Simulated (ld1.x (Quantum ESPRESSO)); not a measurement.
**PBEsol TM dataset for hydrogen (H), scalar-relativistic all-electron reference.**

```
Element                 : H (Z = 1)
Generator               : ld1.x (Quantum ESPRESSO) 7.5
Type                    : norm-conserving Troullier–Martins (Kleinman–Bylander form)
Functional              : PBEsol
Relativity              : scalar-relativistic
Frozen core             : none
Valence charge          : 1
Reference configuration : 1s1
Partial waves           : 2p channel at 0.2 Ry: rc 0.65 bohr; 1s (bound): rc 0.65 bohr
Local potential         : the s channel
Core correction         : none
```

All-electron outer shells of the reference configuration (PBEsol, scalar-relativistic, ld1.x):

```csv
shell,level (eV),outermost node (bohr),outermost maximum (bohr)
1s,-6.33,–,1.05
```

(1) Estimate the cutoffs (Ry, on a coarse ladder) from which the occupation-weighted sum of valence levels, in a spherical-Bessel basis at the reference potential, stays within 10 and 1 mRy of its value at 400 Ry.

(2) Does the potential have ghost states?

Results:

(1) 35 Ry and 80 Ry.

(2) No extra level below or beside the all-electron valence levels (p, s, d, f tested).

Cost: the run behind this took 0.18 s of wall time on one thread (processor not recorded).
